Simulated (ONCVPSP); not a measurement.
# Pseudopotential generation for astatine: ONCV, LDA (Perdew-Zunger), fully relativistic.

ONCVPSP 4.0.1 input, shortened (lines: element, Z, core and valence counts, functional; n l f; lmax; l rc ep ncon nbas qcut; lloc lpopt rc5 dvloc0; l nproj debl; icmod fcfact rcfact), LDA (Perdew-Zunger), fully relativistic:

```
  At 85.00   12    3        3      upf
    1    0    2.00
    2    0    2.00
    2    1    6.00
    3    0    2.00
    3    1    6.00
    3    2   10.00
    4    0    2.00
    4    1    6.00
    4    2   10.00
    4    3   14.00
    5    0    2.00
    5    1    6.00
    5    2   10.00
    6    0    2.00
    6    1    3.50
    2
    0    1.65    0.00    4    8    3.10
    1    1.75    0.00    4    8    4.00
    2    1.10    0.00    3    6    8.10
    4    5    0.70    0.00
    0    2    3.40
    1    2    0.50
    2    2    0.90
    0    0.00    0.00
```

Open shells are filled in proportion to 2j + 1.

In the p channel the program set the typed energies aside and used -0.660, 0.250 Ha (j = l + 1/2; the other j can differ). In the d channel the program set the typed energies aside and used -1.904, 0.250 Ha (j = l + 1/2; the other j can differ).

All-electron outer shells of the reference configuration (LDA (Perdew-Zunger), scalar-relativistic, ld1.x):

| shell | level (eV) | outermost node (bohr) | outermost maximum (bohr) |
| --- | --- | --- | --- |
| 5s | -200.73 | 0.43 | 0.74 |
| 5p | -130.88 | 0.46 | 0.81 |
| 5d | -53.63 | 0.49 | 0.97 |
| 6s | -32.80 | 0.93 | 1.70 |
| 6p | -18.94 | 1.07 | 2.08 |

Problem. Does the generator finish with these settings?

Solution. Yes, a potential is produced and its reference levels are reproduced.

Problem. Estimate the cutoffs (Ha) at which the residual kinetic energy of the hardest occupied pseudo-wave falls to 1 and 0.1 mHa per electron.

Solution. 57 Ha and 70 Ha.

Problem. Does the potential have ghost states?

Solution. Ghosts flagged at negative energy: s at -723.6 eV, s at -50.8 eV, p3/2 at -105.6 eV, p1/2 at -373.5 eV; GHOST(+) flagged for p1/2 at 54.6 eV, p3/2 at 105.1 eV. A true bound ghost makes a file unfit for plane-wave use.

Problem. Tests: 5d10 6s2 6p5; 5d10 6s2 6p4; 5d10 6s2 6p3; 5d9 6s2 6p5. Which has the largest error in its energy relative to the reference configuration, and how large is it?

Solution. 5d9 6s2 6p5, with -204 meV (all-electron minus pseudo) on +26.81 eV.

Run time: the ONCVPSP run behind this took 4.5 s of wall time on one thread (processor not recorded). Command: `oncvpspr.x < At.dat > At.out`.
